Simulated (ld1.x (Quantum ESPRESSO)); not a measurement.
Pseudopotential generation for Pb (Z = 82): PAW, PBE, scalar-relativistic.

ld1.x (Quantum ESPRESSO) 7.5 input, shortened:

```
&input
   title='Pb', zed=82., rel=1, dft='PBE', iswitch=3,
   config='[Xe] 4f14 5d10 6s2 6p2'
 /
 &inputp
   pseudotype=3, lpaw=.true., tm=.true., lloc=-1, rcloc=2.25,
   nlcc=.true., new_core_ps=.true.,
   which_augfun='BESSEL', rmatch_augfun=1.40
 /
4
6S  1  0   2.00   0.00  1.50  1.70  0.0
6S  1  0   0.00  -0.60  1.50  1.70  0.0
6P  2  1   2.00   0.00  2.40  2.55  0.0
6P  2  1   0.00   0.30  2.40  2.55  0.0
 &test
   configts(1)='6s2 6p2'
 /
```

All-electron outer shells of the reference configuration (PBE, scalar-relativistic, ld1.x):

```json
{"shell": "5p", "level (eV)": "-85.83", "outermost node (bohr)": "0.49", "outermost maximum (bohr)": "0.88"}
{"shell": "5d", "level (eV)": "-21.18", "outermost node (bohr)": "0.52", "outermost maximum (bohr)": "1.07"}
{"shell": "6s", "level (eV)": "-12.04", "outermost node (bohr)": "1.01", "outermost maximum (bohr)": "1.95"}
{"shell": "6p", "level (eV)": "-3.50", "outermost node (bohr)": "1.18", "outermost maximum (bohr)": "2.67"}
```

(1) Does this generation succeed?

Results:

(1) No. ld1.x (Quantum ESPRESSO) 7.5 stopped with "new_paw_hamiltonian: negative rho": the spherical valence density built from the smooth waves and the augmentation charge turned negative at some radius.

The calculation behind this lasted 0.81 s of wall time on one thread (processor not recorded).
